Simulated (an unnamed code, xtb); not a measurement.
One start, two levels: TaCl5 (intended: SMILES [Cl][Ta]([Cl])([Cl])([Cl])[Cl]), every atom displaced at random, sigma 0.10 A.

```xyz
6

Ta     0.1638     0.1137     0.0231
Cl     0.7857     2.2832    -0.2540
Cl    -0.7929    -2.3343     0.0434
Cl    -1.8417     0.9747     0.7933
Cl     0.2350    -0.4882    -2.1669
Cl     1.4502    -0.5491     1.5611
```
Charge 0, spin multiplicity 1.

With GFN2-xTB in xtb 6.7.1 the first stationary point (minimum) lies 12.8 kcal/mol below the start; the intended bonds are there; point group D3h.

Problem. What does PBE0/def2-TZVP with def2 ECPs, restricted in the unnamed code give from the same start?

Solution. The same connectivity: the first stationary point (minimum) lies 23.1 kcal/mol below the start; the intended bonds are there; point group D3h.
Bonds (Å): Ta1–Cl2 2.321, Ta1–Cl3 2.321, Ta1–Cl4 2.275, Ta1–Cl5 2.275, Ta1–Cl6 2.275; angles (°): Cl2–Ta1–Cl3 180.0, Cl2–Ta1–Cl4 90.0, Cl2–Ta1–Cl5 90.0, Cl2–Ta1–Cl6 90.0, Cl3–Ta1–Cl4 90.0, Cl3–Ta1–Cl5 90.0, Cl3–Ta1–Cl6 90.0, Cl4–Ta1–Cl5 120.0, Cl4–Ta1–Cl6 120.0, Cl5–Ta1–Cl6 120.0. Spin–orbit coupling is left out, which matters for heavy atoms. Bonds are judged by distance (1.2 times the sum of covalent radii, 1.32 for bridging hydrogen, 1.5 where pieces are held stiffly; atoms across a flat four-ring of two O, N, S or halogen bridges, and doubly bridged s-block atoms, are not joined).
